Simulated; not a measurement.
Values are calculated unless marked as measured or tabulated.
Exchange energies: the exact (Fock) value of the Kohn-Sham orbitals and density-functional approximations, as 100 (|E| - |E exact|)/|E exact|, negative where the magnitude is too small. Species: Ca17+ [He] 2s1; Ba+ [Xe] 6s1; Cm+ [Rn] 5f7 7s2. Code: a radial shooting solver on a logarithmic mesh with Libxc functionals. Model: non-relativistic Kohn-Sham, exchange-only B88, spin-polarised, spherical densities, point nucleus. Every spin shell is full or empty, so the densities are truly spherical. Functionals are evaluated on that one density, not self-consistently.

| functional | Ca17+ | Ba+ | Cm+ |
|---|---|---|---|
| exact (hartree) | -14.0565 | -188.939 | -462.150 |
| LDA | -13.19 | -4.65 | -3.50 |
| revPBE | -0.08 | -0.30 | -0.26 |
| PW91 | -1.06 | -0.01 | +0.04 |
| PW86 | +0.32 | -0.24 | -0.45 |
| AM05 | -10.33 | -4.36 | -3.34 |
| SOGGA | -5.79 | -2.20 | -1.67 |
| B86b | -0.48 | -0.02 | -0.01 |
| EV93 | +4.12 | -0.38 | -0.55 |
| TPSS | +0.34 | -0.33 | -0.47 |
| MVS | -0.41 | +0.04 | +0.03 |

Cost: 3 timed runs behind this took 0.11 to 0.48 s of wall time each, on one thread (processor not recorded).
